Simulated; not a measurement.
`[SiH3][Ga]1[O][SiH2][S]1` + `[CH3][Al]([F])[SH]` → `[CH3][Al]([F])[S][SiH3]` + `[O]1[SiH2][S][GaH]1`  (cleavage of the Si–Ga bond)

Program: an electronic-structure code. Geometries: PBE0-D4/def2-TZVP. ΔE: electronic, gas phase. CCSD(T)/CBS is the MP2 limit (def2-TZVPP, def2-QZVPP) plus CCSD(T) − MP2 in def2-TZVPP, frozen cores. Functionals use def2-TZVPP. B3LYP here is the variant with VWN-RPA as its local correlation; programs differ in this. For Ga outer-core shells are correlated without core-valence functions, which leaves a few kJ/mol of doubt a bond. Scalar relativity is left out up to krypton. Each species was taken in one conformer, which may not be the lowest.

`[SiH3][Ga]1[O][SiH2][S]1`:

Cartesian coordinates in Å:
```
Si 0.460 -2.188 1.141
Ga 0.233 -0.058 0.090
O -1.269 0.685 -0.662
Si -0.579 2.103 -1.134
S 1.432 1.738 -0.421
H 1.865 -2.372 1.582
H 0.091 -3.247 0.168
H -0.449 -2.245 2.314
H -0.604 2.296 -2.606
H -1.181 3.288 -0.472
```

`[CH3][Al]([F])[SH]`:

```xyz
8

C    -0.709   -0.851   -0.363
Al    0.276    0.812   -0.279
F     0.122    1.926   -1.486
S     1.633    1.406    1.315
H    -0.496   -1.507    0.483
H    -1.785   -0.656   -0.379
H    -0.469   -1.392   -1.283
H     1.429    0.262    1.991
```

`[CH3][Al]([F])[S][SiH3]`:

```xyz
11

C     0.928    0.626   -1.357
Al   -0.346    1.481   -0.180
F    -0.698    3.078   -0.391
S    -1.425    0.552    1.467
Si   -0.639   -1.431    1.330
H     1.907    1.105   -1.261
H     0.616    0.745   -2.398
H     1.053   -0.440   -1.159
H    -0.957   -2.057    0.021
H    -1.276   -2.211    2.417
H     0.836   -1.447    1.511
```

`[O]1[SiH2][S][GaH]1`:

Z-matrix (Å, degrees):
```
Si
S 1 2.170
Ga 1 2.604 2 54.1
O 1 1.647 2 98.2 3 -0.0
H 1 1.484 2 111.3 3 118.7
H 1 1.484 2 111.3 3 -118.7
H 3 1.539 1 166.9 2 179.9
```

(1) Is it downhill or uphill in electronic energy at CCSD(T)/CBS, and by how much? (Estimate.)

(2) What do these levels give: PBE0-D4, ωB97M-V, B2PLYP, PBE, r2SCAN, B3LYP, CCSD/def2-TZVPP, HF/def2-QZVPP, MP2/def2-QZVPP, SCS-MP2/def2-QZVPP, HF/CBS(def2), CCSD/CBS(def2)? (Best estimate.)

Largest T1 diagnostic among the species: 0.015.

Results:

(1) The program gave: Downhill: ΔE = -28.3 kJ/mol.

(2) Computed: PBE0-D4 -26.9, ωB97M-V -33.8, B2PLYP -27.5, PBE -19.3, r2SCAN -29.8, B3LYP -21.1, CCSD/def2-TZVPP -28.4, HF/def2-QZVPP -36.1, MP2/def2-QZVPP -37.3, SCS-MP2/def2-QZVPP -36.0, HF/CBS(def2) -36.2, CCSD/CBS(def2) -28.2 kJ/mol.

From PBE to PBE0 (25 % exact exchange), in def2-TZVPP and without D4, ΔE moves by −5.5 kJ/mol. The D4 term adds −4.4 kJ/mol with B3LYP and −2.1 kJ/mol with PBE0; it sums over pairs of atoms, weighted by their polarisabilities, and B3LYP, whose exchange is more repulsive, gets the larger term.

Wall times of runs on species here (7 to 11 atoms): PBE0-D4/def2-TZVPP single point (4 runs), 2.3 to 5.5 s each on 2 to 4 threads, plus one NVIDIA H100 GPU for one of the runs; wB97M-V/def2-TZVPP single point (4 runs), 6 to 20 s each on 2 to 4 threads, plus one NVIDIA H100 GPU for one of the runs; PBE0-D4/def2-TZVP relaxation (4 runs), 25 to 87 s each on 2 to 4 threads, plus one NVIDIA H100 GPU for one of the runs; PBE0-D4/def2-TZVP vibrational analysis (3 runs), 75 s to 2.8 min each on 2 threads, plus one NVIDIA H100 GPU for one of the runs. They ran on various AMD EPYC and Arm Neoverse processors (where recorded). Some hosts and some GPUs were shared, so the times are rough. The program was a development build.
